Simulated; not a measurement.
All-electron atom: Sn+ in [Kr] 4d10 5s2 5p1 (the NIST ground configuration).

Method: scalar-relativistic Kohn-Sham, r2SCAN, spin-polarised, spherical densities, finite nucleus; open shells are filled with parallel spins first (spin-orbit coupling, left out, can overturn this in heavy ions); meta-GGA in the generalised Kohn-Sham scheme; Fermi nuclear charge, rms radius 4.6519 fm; computed with a radial shooting solver on a logarithmic mesh with Libxc functionals.

Energy parts (eV):
part                       energy
total                 -168102.087
kinetic                175511.879
electron-nucleus      -406096.578
Hartree                 66976.149
exchange-correlation    -4493.537

Orbitals (lengths in bohr, moments of r in powers of bohr; <r^-3> diverges for s and p1/2):
1s up: occ. 1; eigenvalue (eV) -29075.19
1s down: occ. 1; eigenvalue (eV) -29075.16
2s up: occ. 1; eigenvalue (eV) -4411.695
2s down: occ. 1; eigenvalue (eV) -4411.697
2p up: occ. 3; eigenvalue (eV) -3958.230; <r^-3> 4697
2p down: occ. 3; eigenvalue (eV) -3958.213; <r^-3> 4697
3s up: occ. 1; eigenvalue (eV) -864.1330
3s down: occ. 1; eigenvalue (eV) -864.1180
3p up: occ. 3; eigenvalue (eV) -714.8653; <r^-3> 873.1
3p down: occ. 3; eigenvalue (eV) -714.8447; <r^-3> 873.1
3d up: occ. 5; eigenvalue (eV) -485.5314; <r^-3> 119.5
3d down: occ. 5; eigenvalue (eV) -485.5117; <r^-3> 119.5
4s up: occ. 1; eigenvalue (eV) -145.5591
4s down: occ. 1; eigenvalue (eV) -145.5119
4p up: occ. 3; eigenvalue (eV) -100.2946; <r^-3> 154.4
4p down: occ. 3; eigenvalue (eV) -100.2564; <r^-3> 154.3
4d up: occ. 5; eigenvalue (eV) -34.6213; <r^-3> 14.52
4d down: occ. 5; eigenvalue (eV) -34.5241; <r^-3> 14.58
5s up: occ. 1; eigenvalue (eV) -18.5973
5s down: occ. 1; eigenvalue (eV) -17.5308
5p up: occ. 1; eigenvalue (eV) -10.7523; <r^-3> 11.81
5p down: occ. 0; eigenvalue (eV) -9.3331; <r^-3> 13.07

The highest occupied level is 5p up at -10.752 eV. Summed over all electrons, <r^2> = 45.03 bohr^2, which gives a Langevin (diamagnetic) susceptibility term of -35.7 x 10^-6 cm^3/mol. For comparison, the ionisation energy in NIST's Atomic Spectra Database is 14.633 eV (measured). In exact Kohn-Sham theory the highest level is minus the ionisation energy, but local and semilocal functionals leave it too shallow, through self-interaction and a potential that decays too fast; potentials with the right tail come closer. The spin density at the nucleus is -1.989 e/bohr^3 (1s -0.139, 2s 0.062, 3s 0.072, 4s 0.274, 5s -2.260). Spin moment in Bohr magnetons: 1. The density falls to 0.001 e/bohr^3 at r = 4.21 bohr.

Cost: the calculation behind this needed 0.23 s (wall time) on one thread (processor not recorded).
